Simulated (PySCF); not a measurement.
CH$_{5}$FS$_{2}$Si, singlet, at a GFN2-xTB geometry.

Input for PySCF:
```python
from pyscf import gto, scf, dft, solvent

mol = gto.Mole()
mol.atom = '''
    C     1.81175633   -1.09051454    0.27013772
    Si    0.21759818   -0.08663033    0.25859588
    F    -0.08524082    0.46245363    1.74180321
    S     0.45528736    1.62735223   -1.02153377
    S    -1.55553932   -1.21530765   -0.20333868
    H     1.70741809   -1.97384945    0.89353186
    H     2.08767792   -1.41507650   -0.72860959
    H     2.63134014   -0.49595235    0.66270336
    H    -0.66678759    2.22539090   -0.64784963
    H    -1.30536228   -1.33939676   -1.49921436
'''
mol.basis = '6-31g'
mol.verbose = 4
mol.build()

mf = dft.RKS(mol)
mf.xc = 'pbe0'
mf = mf.PCM()
mf.with_solvent.method = 'IEF-PCM'
mf.with_solvent.eps = 2.3741
mf.with_solvent.vdw_scale = 1.1
mf.kernel()
```

Give the total energy at the level PBE0/6-31G, IEF-PCM(toluene) (PySCF).

-1226.2316 Eh

What HOMO-LUMO gap does PBE0/6-31G, IEF-PCM(toluene) give?

7.81 eV

What is the computed Mulliken (on the basis functions themselves) charges in atom order (PBE0/6-31G, IEF-PCM(toluene))?

C1 -0.85, Si2 0.92, F3 -0.44, S4 -0.31, S5 -0.29, H6 0.24, H7 0.23, H8 0.24, H9 0.14, H10 0.12

What is the computed dipole moment (PBE0/6-31G, IEF-PCM(toluene))?

2.65 D

Predict the number of basis functions from PBE0/6-31G, IEF-PCM(toluene).

67
